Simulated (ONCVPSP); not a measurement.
Am: from the effect back to the setting (ONCV)

Base potential:

Am (Z = 95), optimised norm-conserving Vanderbilt (ONCV), made with ONCVPSP 4.0.1 (PBE, scalar-relativistic). Core [Xe] 4f14 5d10 5f6, reference 6s2 6p6 6d1 7s1.5 7p0.5. Waves: 6s+7s: rc 2.05 bohr, ncon 5, nbas 10, qcut 5.2 1/bohr, 2 projectors; 6p+7p: rc 2.65 bohr, ncon 3, nbas 6, qcut 5.3 1/bohr, 2 projectors; 6d: rc 3.95 bohr, ncon 4, nbas 9, qcut 4.3 1/bohr, 3 projectors, debl 0.5 Ha. Local part: polynomial inside 1.30 bohr (lpopt 5, dvloc0 1 Ha). Core correction: Teter function, fcfact 1.75, rcfact 1.8.

Cutoffs, loose and tight: the cutoffs (Ha) at which the residual kinetic energy of the hardest occupied pseudo-wave falls to 1 and 0.1 mHa per electron. They do not see the model core or the augmentation charge, which bear on the density cutoff. Test errors are all-electron minus pseudo excitation energies from the reference, over the configurations 6s2 6p6 6d1 7s2 7p0; 6s2 6p6 6d1 7s1 7p0; 6s2 6p6 6d1 7s0 7p0; 6s2 6p6 6d1 7s1 7p1; variants that change the core or the reference have their own tests.

Only the s radius is moved (2 further runs of the sweep failed or gave no value and are left out):

```json
{"s radius (bohr)": "1.94", "cutoff, loose": "13 Ha", "cutoff, tight": "64 Ha", "bound ghosts": "s", "largest test error (meV)": "-75"}
{"s radius (bohr)": "2.14", "cutoff, loose": "11 Ha", "cutoff, tight": "16 Ha", "bound ghosts": "s", "largest test error (meV)": "-76"}
{"s radius (bohr)": "2.32", "cutoff, loose": "11 Ha", "cutoff, tight": "12 Ha", "bound ghosts": "s", "largest test error (meV)": "-79"}
{"s radius (bohr)": "2.72", "cutoff, loose": "8.4 Ha", "cutoff, tight": "10 Ha", "bound ghosts": "s", "largest test error (meV)": "-83"}
{"s radius (bohr)": "2.98", "cutoff, loose": "7.1 Ha", "cutoff, tight": "9.6 Ha", "bound ghosts": "s", "largest test error (meV)": "-86"}
```

Question: One more run gave cutoff, loose: 9.4 Ha; cutoff, tight: 11 Ha; bound ghosts: s; largest test error (meV): -82. Which value of the s radius was used?

Answer: 2.54 bohr. The tight cutoff moves one way along this sweep, from 64 Ha at 1.94 to 9.6 Ha at 2.98 bohr, which places the run between 2.32 and 2.72 bohr.

Cost: 7 timed runs behind this needed 10 to 12 s of wall time each (median 11 s), on one thread (processor not recorded).
